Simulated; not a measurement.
PBE against PBE0 for ZrCl4, multiplicity 1. Each level is taken at its own relaxed geometries (where no basis is named, def2-TZVP with def2 ECPs; DFT functionals carry a dispersion term only where D3 is named).

The structure compared is the lowest at PBE0 among those that both levels reach and that pass the checks made (modes over 15 cm⁻¹, clear bonding, no singlet with degenerate open orbitals and, where defined, T1 under 0.022 for singlets or 0.03 for open shells and <S²> within 0.1 of the pure value). Its geometry at PBE0:

```xyz
5

Zr     0.0000     0.0001     0.0000
Cl     1.8709    -0.6313    -1.2134
Cl     0.6278     0.5331     2.1663
Cl    -0.9801     1.8482    -0.9974
Cl    -1.5186    -1.7500     0.0444
```
Charge 0, spin multiplicity 1.

| quantity | PBE | PBE0 | PBE − PBE0 |
|---|---|---|---|
| mean Cl–Zr bond (Å) | 2.331 | 2.318 | +0.013 |
| highest mode (cm⁻¹) | 416 | 430 | -13 |
| harmonic zero-point energy (kcal/mol) | 3.03 | 3.12 | -0.10 |

The ab initio and DFT runs are restricted. Only some starts were tried; other isomers or loose complexes may lie lower. Modes are matched by rank, not by symmetry. 

PBE0 is itself an approximate functional, so these are differences between two approximations. Differences are taken before rounding.
Like structures have the same bonds, angles within 12° and torsions within 30°; open shells and d-metal species must also agree within 0.045 Å and 12 % in the top mode, and such a diatomic may not be both longer by over 0.015 Å and stiffer by over 3 % at one level, to screen out the grossest mismatches of electronic state.
Bonds are judged by distance (1.2 times the sum of covalent radii, 1.32 for bridging hydrogen, 1.5 where pieces are held stiffly; atoms across a flat four-ring of two O, N, S or halogen bridges, and doubly bridged s-block atoms, are not joined).
